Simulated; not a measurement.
Results of a calculation; reference values are marked as such.
Task: The mean radii <r> (bohr) of the occupied orbitals of an atom or ion are listed with their occupations. Code: a radial shooting solver on a logarithmic mesh with Libxc functionals. Model: scalar-relativistic Kohn-Sham, PBE, spin-polarised, spherical densities, finite nucleus; Fermi nuclear charge, rms radius of each element as measured or else 0.836 A^(1/3) + 0.57 fm.

orbital  occ.      <r>
1s          2  0.01275

Name the element and its charge. Open shells, if any, are filled with parallel spins first.

Result: Z = 96, curium, charge +94: Cm94+ in [He]. The 1s radius gives Z: for a bare nucleus <r> = (2 gamma + 1)/(2Z) with gamma = sqrt(1 - (Z/c)^2), 0.01264 bohr for Z = 96, and screening makes it slightly larger (0.01275 here). The occupations add up to 2, and the charge is Z minus that.

Run time: the run behind this took 0.04 s of wall time on one thread (processor not recorded).
